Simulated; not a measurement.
An input meant for Be₅Te₅⁻ (charge -1, doublet; atoms displaced at random, 0.15 Å in each coordinate).

```yaml
crystal:
  periodic: [false, false, false]
  atoms:
    - {symbol: Be, position_ang: [-1.998526, -0.771886, -0.897810]}
    - {symbol: Be, position_ang: [-0.472778, 0.779680, 1.656745]}
    - {symbol: Be, position_ang: [0.076836, -1.444791, 0.213898]}
    - {symbol: Be, position_ang: [2.008240, 0.549476, 0.557179]}
    - {symbol: Be, position_ang: [-0.016925, 0.872764, -1.036116]}
    - {symbol: Te, position_ang: [-1.924906, -2.730860, 0.255953]}
    - {symbol: Te, position_ang: [0.914737, -0.538084, 2.705542]}
    - {symbol: Te, position_ang: [1.972829, -0.636654, -1.136764]}
    - {symbol: Te, position_ang: [-1.707667, 1.133366, -2.192162]}
    - {symbol: Te, position_ang: [0.964732, 2.685069, 0.435353]}
basis:
  gaussian: {orbitals: def2-TZVPP}
total_charge: -1
magnetization: {spin_polarized: true, initial_magnetization: 1}
hamiltonian: {xc: {name: r2SCAN50}, dispersion: d3bjatm}
outputs: {forces: true}
output: {forces: true}
```

```sh
$ dft run in.yaml --threads 4 --pin off --events-out ev --progress --plain --max-ram 6963MiB
```

Problem. Predict how the program answers.

Solution. The program refused the input. The input holds a key that doesn't belong there.
```
Error: YAML parse error: error: line 19 column 1: unknown field `outputs`, expected one of crystal, accuracy, basis, kpoints, hamiltonian, magnetization, projection, total_charge, correlation, batch, efield, external_charges, scf, relax, neb, saddle, md, ramp, phonons, dielectric, real_time, elastic, magnetic_configurations, gw, evaluate, workflow, output, checkpoint, execution
17 | magnetization: {spin_polarized: true, initial_magnetization: 1}
18 | hamiltonian: {xc: {name: r2SCAN50}, dispersion: d3bjatm}
19 | outputs: {forces: true}
20 | output: {forces: true}
```

The run behind this (10 atoms in its input) lasted 0.05 s of wall time on 4 threads of Arm Neoverse V2. The host was shared, and the program was a development build.
